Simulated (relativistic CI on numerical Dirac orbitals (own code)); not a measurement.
Radial parameters of Ac⁵⁷⁺

Method of calculation: Dirac-Coulomb-Breit CI, separate exchange-only KLI orbitals for each configuration, QED by a radiative potential, unscaled Slater integrals (own radial code, finite nucleus).

Slater integrals F^k, G^k are unscaled and averaged over j, outside the closed core [Ar] 3d10; ζ comes from projecting the Hamiltonian with its Breit term on Σ l·s of the shell.

- 4s²4p²: F^2(4p,4p) = 322490, ζ(4p) = 1.4085e+06 cm⁻¹; <r>(4p) = 0.3119, <r^2>(4p) = 0.1105 (bohr units).
- 4s4p³: F^2(4p,4p) = 322480, G^1(4s,4p) = 421900, ζ(4p) = 1.4077e+06 cm⁻¹; <r>(4s) = 0.3018, <r^2>(4s) = 0.1027, <r>(4p) = 0.3119, <r^2>(4p) = 0.1105 (bohr units).
- 4s²4p4d: ζ(4p) = 1.4098e+06, F^2(4p,4d) = 319350, G^1(4p,4d) = 390520, G^3(4p,4d) = 251490, ζ(4d) = 173630 cm⁻¹; <r>(4p) = 0.312, <r^2>(4p) = 0.1106, <r>(4d) = 0.3087, <r^2>(4d) = 0.1092 (bohr units).

Averages of the first 10 configurations, taken without configuration mixing, which lowers the lowest level and can move excited configurations by several eV; other configurations of the list can lie among them:

```tsv
Configuration	Parity	States	Average energy above the lowest level (eV)
4s²4p²	even	15	349.3
4s4p³	odd	40	665.8
4s²4p4d	odd	60	683.7
4p⁴	even	15	996.7
4s²4d²	even	45	1022.3
4s²4p4f	even	84	943.8
4s4p²4d	even	300	993.9
4s²4f²	even	91	1540.2
4s4p²4f	odd	420	1254.3
4p²4d²	even	675	1644.5
```

Time and hardware: the calculation behind this took 1.4 s (wall time) on one thread (processor not recorded).
